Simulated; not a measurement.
Reaction (redistribution): `[CH3][In]([OH])[OH]` + `CCB(O)S` → `C[CH2][In]([OH])[OH]` + `CB(O)S`

Program: an electronic-structure code. Geometries: PBE0-D4/def2-TZVP. ΔE: electronic, gas phase. CCSD(T)/CBS adds triple-zeta CCSD(T) − MP2 to the extrapolated MP2 energy (def2 sets, frozen cores). Functionals use def2-TZVPP. def2 core potentials past Kr. For In outer-core shells are correlated without core-valence functions, which leaves a few kJ/mol of doubt a bond. Each species was taken in one conformer, which may not be the lowest.

```json
{"level": "LDA (SPW92)", "ΔE (kJ/mol)": "6.9"}
{"level": "revPBE-D4", "ΔE (kJ/mol)": "4.6"}
{"level": "CAM-B3LYP-D4", "ΔE (kJ/mol)": "7.4"}
{"level": "CAM-B3LYP", "ΔE (kJ/mol)": "7.1"}
```

Q: What does CCSD(T)/CBS give? (Best estimate.)

A: Computed: +6.0 kJ/mol. The listed levels differ from it by 0.9, -1.4, 1.4, 1.1 kJ/mol.

Largest T1 diagnostic among the species: 0.016.

At CCSD(T), def2-SVP lies +3.5 kJ/mol from the extrapolated value and def2-TZVPP +1.6 kJ/mol. From BLYP to BHLYP (50 % exact exchange), in def2-TZVPP and without D4, ΔE moves by +5.1 kJ/mol. Leaving LDA and LC-ωPBE aside and taking each functional with its dispersion term where it has one, the values, not all of them listed here, spread over 5.0 kJ/mol, from BLYP-D4 to ωB97M-V. LDA lies +3.3 kJ/mol from PBE without D4.

CCSD(T)/CBS has its own doubt, a few kJ/mol and more with outer-core shells, so smaller differences from it don't rank the levels.

Wall-clock times of runs on species here (9 to 12 atoms): BLYP-D4/def2-TZVPP single point (4 runs), 1.7 to 2.7 s each; CCSD(T)/def2-TZVPP single point (4 runs), 28 s to 7.2 min each. They ran on 2 to 4 threads of Arm Neoverse V1 (where recorded). Some hosts were shared, so the times are rough. The program was a development build.
